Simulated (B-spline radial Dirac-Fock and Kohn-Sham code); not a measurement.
ΔSCF core binding energies without Breit or QED terms, calculated with a radial finite-basis atomic code.

A sound run for fermium as Fm²⁺, [Rn] 5f12: The ground state converged in 11 iterations, with total energy -34863.04051 Ha, virial ratio 1.77761 and highest orbital energy -25.87 eV. ΔSCF binding energies: K (1s) 142930.4 eV, L3 (2p3/2) 20963.3 eV, M5 (3d5/2) 4521.7 eV.

A second run, with one unsound setting: The ground state converged in 10 iterations, with total energy -24017.55897 Ha, virial ratio 1.77772 and highest orbital energy -21.60 eV. ΔSCF binding energies: K (1s) 93860.0 eV, L3 (2p3/2) 16440.8 eV, M5 (3d5/2) 6531.8 eV.

```
iter   energy (Ha)        error
   1   -23616.65880747  2.63e+01
   2   -23973.50941566  8.93e+00
   3   -24014.42032006  2.22e+00
   4   -24017.21649159  6.07e-01
   5   -24017.52513757  2.78e-01
   6   -24017.55854755  1.47e-02
   7   -24017.55895238  7.69e-04
   8   -24017.55897340  7.19e-05
   9   -24017.55897351  5.49e-06
  10   -24017.55897352  3.05e-07
```

Q: Which fault fits the second run best?
A. mesh too coarse
B. tolerance below the noise
C. functional not served
D. unbound anion

A: A. The input had h = 2.0: h is too large to resolve the orbitals.
